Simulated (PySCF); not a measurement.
Computed properties of C₃H₈OS, SMILES O(C)CSC

methoxy(methylsulfanyl)methane (C₃H₈OS), SMILES COCSC. Geometry: r2SCAN-D4/def2-SVP. One conformer was computed; it need not be the lowest. All values are computed for the isolated molecule unless a solvent is named; none is compared with measurement here.

**Structure.** All 33 harmonic modes at r2SCAN-D4/def2-SVP (PySCF) are real, so it is a minimum. With heavy atoms numbered as in [CH3:1][O:2][CH2:3][S:4][CH3:5], the shortest bond between them is O2–C3 at 1.390 Å and the longest C3–S4 at 1.841 Å.

**Vibrations.** The strongest infrared lines (harmonic, unscaled, degenerate partners summed) lie at 1146 cm⁻¹ (123 km/mol, C 38 %, H 33 %, O 29 %), 1205 cm⁻¹ (84 km/mol, H 57 %, C 24 %, O 19 %), 2968 cm⁻¹ (61 km/mol, H 95 %). The softest mode is at 78 cm⁻¹ and the zero-point energy is 68.2 kcal/mol.

**Electronic structure.** B3LYP/def2-TZVP (PySCF) places the frontier levels at -6.41 and 0.54 eV, a gap of 6.95 eV, and gives a dipole moment of 2.17 D and a mean polarisability of 62.1 bohr³. PBE/def2-TZVP (PySCF) at the same geometry gives -5.40 and -0.12 eV, so its gap is 1.67 eV narrower. An orbital gap is neither the optical nor the fundamental gap.

**Excitations.** TDDFT-ωB97X/def2-SVPD (PySCF) has S1 at 5.89 eV (211 nm, f = 0.001, dark); the most intense of the 10 singlets computed lies at 8.46 eV (f = 0.16). T1 (TDA) is at 5.48 eV. TDDFT-PBE/def2-SVPD (PySCF) puts S1 at 5.28 eV. No vertical singlet excitation falls in the visible range (under 3.1 eV).

**NMR.** GIAO shifts at KT2/pcSseg-1 (PySCF) (non-relativistic, atoms alike by connectivity averaged): ¹³C from 28.2 to 90.3 ppm against TMS; ¹H from 2.4 to 5.2 ppm against TMS.

**Solvation.** SMD-PBE0/6-31G* (PySCF) gives -2.8 kcal/mol in water, -5.0 kcal/mol in acetonitrile, -4.5 kcal/mol in tetrahydrofuran (1 M in both phases, gas-phase geometry); of these solvents acetonitrile holds the molecule best.
